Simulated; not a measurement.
The numbers below are computed, except where a source is named.
Sm51+, configuration [Ne] 3p1 (not the ground configuration).

Code: a radial shooting solver on a logarithmic mesh with Libxc functionals. Model: scalar-relativistic Kohn-Sham, Wu-Cohen GGA, spin-polarised, spherical densities, finite nucleus; open shells are filled with parallel spins first (spin-orbit coupling, left out, can overturn this in heavy ions); Fermi nuclear charge, rms radius 5.0819 fm.

Energy parts (hartree):
| part | energy |
|---|---|
| total | -7664.8273 |
| kinetic | 8330.6072 |
| electron-nucleus | -16589.6259 |
| Hartree | 706.0661 |
| exchange-correlation | -111.8748 |

Orbitals (lengths in bohr, moments of r in powers of bohr; r(max) is where P^2 peaks):
orbital  occ.  eigenvalue (hartree)      <r>      <r^4>   r(max)  <1/r>
1s up       1             -1854.857  0.02273  1.312e-06  0.01449  68.83
1s down     1             -1854.737  0.02273  1.312e-06  0.01449  68.84
2s up       1             -411.8109  0.09543  0.0001946  0.08147  16.21
2s down     1             -411.6723  0.09538  0.0001941  0.08147  16.21
2p up       3             -383.0904  0.08377  0.0001411  0.06562  15.19
2p down     3             -382.9346  0.08374  0.0001407  0.06563  15.19
3p up       1             -161.2473   0.2208   0.004767   0.2093  6.362
3p down     0             -160.4460   0.2206   0.004755   0.2091  6.369

The highest occupied level is 3p up at -4387.8 eV. Spin moment in Bohr magnetons: 1. The electron density at the nucleus is 5.43e+05 e/bohr^3 (large components only). Summed over all electrons, <r^2> = 0.1303 bohr^2, which gives a Langevin (diamagnetic) susceptibility term of -0.103 x 10^-6 cm^3/mol.

The run behind this took 0.09 s of wall time on one thread (processor not recorded).
